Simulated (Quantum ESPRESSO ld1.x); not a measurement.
All-electron atom: Bk2+ in [Rn] 5f8 6d0.5 7p0.5 (fractional occupations, a model configuration).

All-electron calculation, Dirac Kohn-Sham, PBEsol, spin-unpolarised, spherical densities, point nucleus; open shells fill j = l - 1/2 first. Program: ld1.x of Quantum ESPRESSO 7.5.

Energy parts (hartree):
part                     energy
total                 -32220.66
kinetic                40859.54
electron-nucleus      -84415.65
Hartree                11856.30
exchange-correlation    -520.85

Orbitals (lengths in bohr, moments of r in powers of bohr; <r^-3> diverges for s and p1/2; r(max) is where P^2 peaks):
[
 {"orbital": "1s1/2", "occ.": "2", "eigenvalue (hartree)": "-4850.46", "<r^4>": "1.463e-07", "<r^-3>": "-", "r(max)": "0.0074", "<1/r>": "136.1"},
 {"orbital": "2s1/2", "occ.": "2", "eigenvalue (hartree)": "-925.048", "<r^4>": "0.00001932", "<r^-3>": "-", "r(max)": "0.045", "<1/r>": "34.80"},
 {"orbital": "2p1/2", "occ.": "2", "eigenvalue (hartree)": "-893.145", "<r^4>": "0.00001089", "<r^-3>": "-", "r(max)": "0.032", "<1/r>": "34.63"},
 {"orbital": "2p3/2", "occ.": "4", "eigenvalue (hartree)": "-709.400", "<r^4>": "0.00002261", "<r^-3>": "42890", "r(max)": "0.041", "<1/r>": "24.23"},
 {"orbital": "3s1/2", "occ.": "2", "eigenvalue (hartree)": "-237.908", "<r^4>": "0.0006866", "<r^-3>": "-", "r(max)": "0.126", "<1/r>": "12.56"},
 {"orbital": "3p1/2", "occ.": "2", "eigenvalue (hartree)": "-223.476", "<r^4>": "0.0005773", "<r^-3>": "-", "r(max)": "0.116", "<1/r>": "12.43"},
 {"orbital": "3p3/2", "occ.": "4", "eigenvalue (hartree)": "-180.546", "<r^4>": "0.0009817", "<r^-3>": "10890", "r(max)": "0.136", "<1/r>": "9.675"},
 {"orbital": "3d3/2", "occ.": "4", "eigenvalue (hartree)": "-158.319", "<r^4>": "0.0006124", "<r^-3>": "1949", "r(max)": "0.104", "<1/r>": "9.580"},
 {"orbital": "3d5/2", "occ.": "6", "eigenvalue (hartree)": "-149.895", "<r^4>": "0.0007101", "<r^-3>": "1451", "r(max)": "0.109", "<1/r>": "9.057"},
 {"orbital": "4s1/2", "occ.": "2", "eigenvalue (hartree)": "-62.9514", "<r^4>": "0.01357", "<r^-3>": "-", "r(max)": "0.281", "<1/r>": "5.385"},
 {"orbital": "4p1/2", "occ.": "2", "eigenvalue (hartree)": "-56.3651", "<r^4>": "0.01365", "<r^-3>": "-", "r(max)": "0.276", "<1/r>": "5.265"},
 {"orbital": "4p3/2", "occ.": "4", "eigenvalue (hartree)": "-44.8713", "<r^4>": "0.02194", "<r^-3>": "2959", "r(max)": "0.311", "<1/r>": "4.317"},
 {"orbital": "4d3/2", "occ.": "4", "eigenvalue (hartree)": "-34.5837", "<r^4>": "0.02229", "<r^-3>": "502.9", "r(max)": "0.299", "<1/r>": "4.143"},
 {"orbital": "4d5/2", "occ.": "6", "eigenvalue (hartree)": "-32.5138", "<r^4>": "0.02531", "<r^-3>": "363.7", "r(max)": "0.309", "<1/r>": "3.959"},
 {"orbital": "4f5/2", "occ.": "6", "eigenvalue (hartree)": "-18.9596", "<r^4>": "0.02463", "<r^-3>": "92.80", "r(max)": "0.261", "<1/r>": "3.712"},
 {"orbital": "4f7/2", "occ.": "8", "eigenvalue (hartree)": "-18.3964", "<r^4>": "0.02616", "<r^-3>": "86.21", "r(max)": "0.263", "<1/r>": "3.643"},
 {"orbital": "5s1/2", "occ.": "2", "eigenvalue (hartree)": "-14.8308", "<r^4>": "0.2285", "<r^-3>": "-", "r(max)": "0.577", "<1/r>": "2.428"},
 {"orbital": "5p1/2", "occ.": "2", "eigenvalue (hartree)": "-12.1749", "<r^4>": "0.2680", "<r^-3>": "-", "r(max)": "0.591", "<1/r>": "2.312"},
 {"orbital": "5p3/2", "occ.": "4", "eigenvalue (hartree)": "-9.27589", "<r^4>": "0.4360", "<r^-3>": "742.4", "r(max)": "0.660", "<1/r>": "1.953"},
 {"orbital": "5d3/2", "occ.": "4", "eigenvalue (hartree)": "-5.41957", "<r^4>": "0.6927", "<r^-3>": "107.0", "r(max)": "0.704", "<1/r>": "1.734"},
 {"orbital": "5d5/2", "occ.": "6", "eigenvalue (hartree)": "-4.98798", "<r^4>": "0.7997", "<r^-3>": "76.01", "r(max)": "0.727", "<1/r>": "1.662"},
 {"orbital": "5f5/2", "occ.": "6", "eigenvalue (hartree)": "-0.85320", "<r^4>": "5.634", "<r^-3>": "9.928", "r(max)": "0.881", "<1/r>": "1.147"},
 {"orbital": "5f7/2", "occ.": "2", "eigenvalue (hartree)": "-0.79610", "<r^4>": "6.506", "<r^-3>": "8.936", "r(max)": "0.902", "<1/r>": "1.115"},
 {"orbital": "6s1/2", "occ.": "2", "eigenvalue (hartree)": "-2.67917", "<r^4>": "5.412", "<r^-3>": "-", "r(max)": "1.21", "<1/r>": "1.020"},
 {"orbital": "6p1/2", "occ.": "2", "eigenvalue (hartree)": "-1.89056", "<r^4>": "8.604", "<r^-3>": "-", "r(max)": "1.31", "<1/r>": "0.9060"},
 {"orbital": "6p3/2", "occ.": "4", "eigenvalue (hartree)": "-1.41895", "<r^4>": "16.12", "<r^-3>": "113.9", "r(max)": "1.52", "<1/r>": "0.7543"},
 {"orbital": "6d3/2", "occ.": "0.5", "eigenvalue (hartree)": "-0.58426", "<r^4>": "82.17", "<r^-3>": "8.345", "r(max)": "2.02", "<1/r>": "0.5128"},
 {"orbital": "6d5/2", "occ.": "0", "eigenvalue (hartree)": "-0.55158", "<r^4>": "98.91", "<r^-3>": "5.681", "r(max)": "2.12", "<1/r>": "0.4870"},
 {"orbital": "7p1/2", "occ.": "0.5", "eigenvalue (hartree)": "-0.45188", "<r^4>": "396.0", "<r^-3>": "-", "r(max)": "3.46", "<1/r>": "0.3261"},
 {"orbital": "7p3/2", "occ.": "0", "eigenvalue (hartree)": "-0.39069", "<r^4>": "643.6", "<r^-3>": "15.69", "r(max)": "3.96", "<1/r>": "0.2857"}
]

The highest occupied level is 7p1/2 at -12.296 eV. The configuration is held as typed, so some empty levels lie below it. The density falls to 0.001 e/bohr^3 at r = 4.15 bohr.

The run behind this needed 0.98 s of wall time on one thread (processor not recorded).
